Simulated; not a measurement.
A set of 12 reactions (ligand exchange), with CCSD(T)/CBS values in kJ/mol:

```json
{"reaction": "`C[SiH2][NH][ZnH]` + `[SH][GaH2]` → `[ZnH][S][GaH2]` + `C[SiH2]N`", "ΔE": "-69.0"}
{"reaction": "`F/C=C(\\[SiH3])S` + `C=C[Si](N)(O)F` → `C=C[Si](N)(F)O[SiH3]` + `F/C=C\\S`", "ΔE": "-108.5"}
{"reaction": "`O[CH](F)[GeH2][F]` + `OC(F)(F)F` → `[F][GeH2][O]C(F)(F)F` + `OCF`", "ΔE": "-76.9"}
{"reaction": "`BB(N)[SiH3]` + `C=NC=N` → `C=N/C=N/[SiH3]` + `BBN`", "ΔE": "-46.8"}
{"reaction": "`BC[SiH2]S` + H₂S → `S[SiH2]S` + `BC`", "ΔE": "-41.5"}
{"reaction": "`CB[CH2][AlH2]` + CH₃OH → `CBOC` + `[CH3][AlH2]`", "ΔE": "-113.1"}
{"reaction": "`[SiH3]P[SiH3]` + `S[SiH]1CO1` → `[SiH3]S[SiH]1CO1` + `[SiH3]P`", "ΔE": "-33.1"}
{"reaction": "`C=C[SiH](O)O` + `CN[SiH3]` → `CN([SiH3])[SiH](O)O` + `C=C`", "ΔE": "-71.1"}
{"reaction": "`[CH3][Hf]([F])([F])[F]` + CH₃SH → `C[S][Hf]([F])([F])[F]` + CH₄", "ΔE": "-126.8"}
{"reaction": "`[AlH2][O]CS[SiH3]` + `N[SiH3]` → `[AlH2][NH][SiH3]` + `OCS[SiH3]`", "ΔE": "50.9"}
{"reaction": "`[CH3][Mg][O][SiH3]` + `[SH][AlH][SH]` → `[SiH3][S][AlH][SH]` + `[CH3][Mg][OH]`", "ΔE": "62.9"}
{"reaction": "`F[CH2][Al]([SiH3])[SiH3]` + `O[Si]O[SiH3]` → `[SiH3]O[Si]O[SiH3]` + `F[CH2][AlH][SiH3]`", "ΔE": "-84.5"}
```

Calculated with an electronic-structure code (gas phase, PBE0-D4/def2-TZVP geometries, no zero-point term in ΔE). CBS: MP2 limit from def2 TZ/QZ plus the TZ coupled-cluster correction, frozen cores. This one scheme is used for every species. Double bonds are as drawn, so ΔE can hold a change between cis and trans. Functionals use def2-TZVPP. B3LYP here is the variant with VWN-RPA as its local correlation; programs differ in this. Elements past krypton have def2 core potentials. For Ga, Ge, Hf, Mg outer-core shells are correlated without core-valence functions, which leaves a few kJ/mol of doubt a bond. Scalar relativity is left out up to krypton. One conformer a species, not always the lowest. Close contacts that the SMILES don't draw, and that count in the energies: H···Hf 2.70 Å in `C[S][Hf]([F])([F])[F]`; S···Al 2.50 Å in `[AlH2][O]CS[SiH3]`.

(1) Give the mean, mean absolute and largest difference (level minus CCSD(T)/CBS, kJ/mol) for: r2SCAN-D4, PBE0-D4, ωB97M-V, B2PLYP, PBE, r2SCAN, PBE0, B3LYP, MP2/def2-TZVPP, MP2/def2-QZVPP, SCS-MP2/def2-QZVPP, HF/CBS(def2), MP2/CBS(def2), CCSD/CBS(def2). (Best estimate.)

The largest T1 diagnostic in the set is 0.016, for `[CH3][Hf]([F])([F])[F]` (customary mark 0.02).

CCSD(T)/CBS is a level of theory with its own doubt, and the functionals carry their triple-zeta basis error, so these figures describe this set and don't rank the functionals.

Results:

(1) The program gave:
```csv
level,mean,mean absolute,largest
r2SCAN-D4,1.1,3.4,7.4
PBE0-D4,3.6,6.5,18.8
ωB97M-V,-0.2,1.9,-3.5
B2PLYP,-1.6,4.0,-8.0
PBE,6.8,8.9,28.3
r2SCAN,1.3,3.4,7.2
PBE0,3.9,6.4,19.1
B3LYP,-0.3,4.7,10.8
MP2/def2-TZVPP,-2.0,3.9,-8.5
MP2/def2-QZVPP,-2.7,3.7,-10.3
SCS-MP2/def2-QZVPP,-3.4,5.0,-14.3
HF/CBS(def2),-10.1,16.3,-33.3
MP2/CBS(def2),-2.9,3.7,-10.7
CCSD/CBS(def2),-0.9,2.4,-4.8
```

Wall times of runs on species here (3 to 15 atoms): PBE0-D4/def2-TZVPP single point (48 runs), 0.25 to 9 s each on 2 to 4 threads, plus one NVIDIA H100 GPU for 2 of the runs; B97M-V/def2-TZVPP single point (39 runs), 0.55 to 16 s each on 2 to 4 threads; wB97M-V/def2-TZVPP single point (48 runs), 0.7 to 25 s each on 2 to 4 threads, plus one NVIDIA H100 GPU for 2 of the runs; MP2/def2-QZVPP single point (35 runs), 3.4 to 39 s each on 2 to 4 threads, plus one NVIDIA H100 GPU for 4 of the runs; PBE0-D4/def2-TZVP relaxation (48 runs), 0.6 s to 2.7 min each on 2 to 4 threads, plus one NVIDIA H100 GPU for 4 of the runs; PBE0-D4/def2-TZVP vibrational analysis (38 runs), 1.7 s to 3.8 min each on 2 to 4 threads. They ran on various AMD EPYC, Arm Neoverse and Intel Xeon processors (where recorded). Some hosts and some GPUs were shared with other jobs. The program was a development build.
